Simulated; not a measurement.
# Four-centre ligand exchange

Start structure (C₂H₈AlFO, closed shell), relaxed at PBE0-D4/def2-TZVP:

Al1  (-0.354, 0.312, -0.054)
C2  (1.222, 0.214, 1.136)
C3  (-0.255, -0.111, -1.951)
O4  (-1.689, 1.259, 0.438)
H5  (-0.216, -1.757, 1.309)
F6  (-0.930, -1.646, 0.721)
H7  (1.820, 1.125, 1.019)
H8  (1.904, -0.612, 0.899)
H9  (0.983, 0.158, 2.205)
H10  (0.354, -0.998, -2.151)
H11  (0.189, 0.716, -2.515)
H12  (-1.249, -0.286, -2.372)
H13  (-1.778, 1.625, 1.316)
(Å)

The step: C₂H₇AlO ([CH3][Al]([CH3])[OH]) + HF → CH₄AlFO ([CH3][Al]([OH])[F]) + CH₄; bonds formed: C2–H5; dative contacts that become bonds: Al1–F6; bonds broken: Al1–C2, H5–F6. Computed with an electronic-structure code (basis: def2-TZVPP and def2-QZVPP); correlated methods freeze the cores. Extrapolation: Hartree–Fock as exp(−7.88 √X), correlation as X^−2.97. Energies below are by CCSD(T) at an estimated basis limit (MP2 extrapolated from triple and quadruple zeta, plus CCSD(T) − MP2 in triple zeta).

(1) What are the electronic barrier and the energy of the step, from the start structure to the end structure? (An estimate is asked for; the value comes from the calculation.)

The T1 diagnostic stays at or below 0.012.

## Answers

(1) The calculation gives: Barrier 3.79 kcal/mol; step energy -43.44 kcal/mol (downhill); reverse barrier, their difference, 47.22 kcal/mol. Barrier and step energy count from the start structure, the reverse barrier from the end structure.

The saddle point: One imaginary mode of 338i cm⁻¹.
| pair | start (Å) | saddle (Å) | end (Å) |
| --- | --- | --- | --- |
| Al1–F6 | 2.18 | 1.99 | 1.66 |
| C2–H5 | 2.45 | 1.66 | 1.09 |
| Al1–C2 | 1.98 | 2.06 | 2.96 |
| H5–F6 | 0.93 | 1.02 | 2.56 |

Zero-point energy (harmonic, PBE0-D4): ZPE is 60.26 kcal/mol at the start and 59.64 kcal/mol at the saddle, so the barrier goes from 3.79 to 3.17 kcal/mol.

Labels in which every atom is bracketed show which atoms are joined, not bond orders.

For scale, one of the runs: CCSD(T)/def2-TZVPP, 278 basis functions, launched by `dft run in.yaml --threads 8 --pin off --events-out ev --progress --plain --max-ram 19148MiB`. The run took 2.4 min on 8 CPU threads of an Intel Xeon (shared host), with 8 GiB of host memory at its peak.
